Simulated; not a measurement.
The same molecule with X = Cl, Br, I. PBE0-D4/def2-TZVP geometries, multiplicity 1. Each molecule was computed in one conformer, which needn't be the lowest.

Elements past krypton have def2 core potentials. Scalar relativity is left out up to krypton.

```
 X       molecule  mean X–Si bond length / Å  HOMO energy (ωB97M-V/def2-TZVPP) / eV  HOMO–LUMO gap (PBE/def2-TZVPP) / eV  HOMO energy (PBE/def2-TZVPP) / eV
Cl  `C=C[SiH2]Cl`                      2.061                                 -10.61                                 5.30                              -7.22
 I   `C=C[SiH2]I`                      2.450                                  -9.64                                 4.33                              -6.40
```

(1) Give the row for X = Br, `C=C[SiH2]Br`. (Estimate.)

Answers

(1) The program gave:
```
 X       molecule  mean X–Si bond length / Å  HOMO energy (ωB97M-V/def2-TZVPP) / eV  HOMO–LUMO gap (PBE/def2-TZVPP) / eV  HOMO energy (PBE/def2-TZVPP) / eV
Br  `C=C[SiH2]Br`                      2.229                                 -10.39                                 4.97                              -6.96
```

From Cl to I the mean X–Si bond length rises at each step, by 0.389 Å in all; the HOMO energy (ωB97M-V/def2-TZVPP) rises at each step, by 0.97 eV in all; the HOMO–LUMO gap (PBE/def2-TZVPP) falls at each step, by 0.97 eV in all; the HOMO energy (PBE/def2-TZVPP) rises at each step, by 0.82 eV in all. Bonds lengthen as the atom grows down the group.

Spin–orbit coupling is left out; it splits and shifts lone-pair levels of the heavy atoms by tenths of an eV.

Positive LUMOs are unbound, so they and the gaps depend on the basis.

Wall-clock times of runs on species here (9 atoms): PBE0-D4/def2-TZVPP single point (3 runs), 2.2 to 4.2 s each; B97M-V/def2-TZVPP single point (3 runs), 4.8 to 13 s each; wB97M-V/def2-TZVPP single point (3 runs), 7.5 to 17 s each; PBE0-D4/def2-TZVP relaxation (3 runs), 18 to 43 s each; PBE0-D4/def2-TZVP vibrational analysis (3 runs), 88 s to 2.8 min each. They ran on 2 to 4 threads of Arm Neoverse V1 or Intel Xeon at 2.6 GHz (where recorded). Some hosts were shared, and the program was a development build.
